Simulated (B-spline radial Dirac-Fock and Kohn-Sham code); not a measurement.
Sg⁶⁺: non-radiative channels of the 2s vacancy

System: Sg⁶⁺, [Rn] 5f14 (predicted ground configuration).

Method: one-electron (LDA, Dirac) transition rates at Dirac-Fock energies. Computed with a radial atomic solver. Kinetic energies are configuration averages from the vacuum level; the two-hole energies are estimated from single-hole states.

| transition | kinetic energy (eV) | width (meV) | share (%) |
| --- | --- | --- | --- |
| L1-L2N6 | 106.8 | 193 | 1.4 |
| L1-L2N7 | 133.6 | 259 | 1.9 |
| L1-L3M2 | 386.0 | 374 | 2.7 |
| L1-L3M3 | 2315.4 | 392 | 2.8 |
| L1-L3M4 | 3012.2 | 3220 | 23.4 |
| L1-L3M5 | 3370.8 | 3640 | 26.4 |
| L1-L3N1 | 6302.9 | 252 | 1.8 |
| L1-L3N4 | 7414.6 | 595 | 4.3 |
| L1-L3N5 | 7510.0 | 666 | 4.8 |
| L1-L3N6 | 7975.1 | 295 | 2.1 |
| L1-L3N7 | 8002.0 | 338 | 2.5 |
| L1-M1M2 | 15649.0 | 227 | 1.6 |
| L1-M1M3 | 17554.0 | 270 | 2.0 |
| L1-M1M4 | 18255.5 | 185 | 1.3 |
| L1-M1M5 | 18601.0 | 199 | 1.4 |
| L1-M4M5 | 21683.1 | 250 | 1.8 |

Coster-Kronig rates are the weakest part of this model and often come out 1.5 to 2.5 times too large. The listed channels hold 82 % of the non-radiative rate. Summed by principal shells, of 13.8 eV in all: LLM 55.3 %, LLN 20.3 %, LMM 10.6 %, LLO 6.0 %, LMN 5.0 %, LMO 1.2 %.
